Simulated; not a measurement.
The gradient vanishes at this geometry of BeH2 (point group D∞h).

```xyz
3

Be     0.0000     0.0000    -0.0001
H      0.6360    -0.6380     0.9900
H     -0.6360     0.6380    -0.9900
```
Charge 0, spin multiplicity 1.

**Question.** Minimum or saddle, according to full CI/cc-pVDZ, restricted, no frozen orbitals?

**Answer.** Minimum. Harmonic wavenumbers (cm⁻¹): 723, 723, 2032, 2250. Full CI is exact only within this basis, and gives the lowest state of the symmetry of its starting determinant.
